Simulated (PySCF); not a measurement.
# Es⁸²⁺: fine-structure interval

Es⁸²⁺ [Ne] 3s2 3p5 [3p1/2^2 3p3/2^3, M_J = 3/2] → Es⁸²⁺ [Ne] 3s2 3p5 [3p1/2^1 3p3/2^4, M_J = 1/2], as a difference of total energies. All numbers are calculated (PySCF 2.14, the two-component X2C-1e Hamiltonian, in an even-tempered Gaussian basis (17 s from 35 bohr⁻², ratio 2.4; 15 p from 45 bohr⁻², ratio 2.4; 4 d from 160 bohr⁻², ratio 2.6; 4 f from 230 bohr⁻², ratio 2.6)). Correlated levels: 1s2 frozen; the 50 highest virtual spinors dropped. "Screened" scales the spin-orbit matrix elements by Boettger's factors to mimic the two-electron term; Breit and QED terms are absent.

```json
{"method": "GHF (screened spin-orbit)", "fine-structure interval (cm⁻¹)": "12130000"}
{"method": "GMP2 (screened spin-orbit)", "fine-structure interval (cm⁻¹)": "12130000"}
{"method": "GHF (bare spin-orbit)", "fine-structure interval (cm⁻¹)": "12445000"}
```
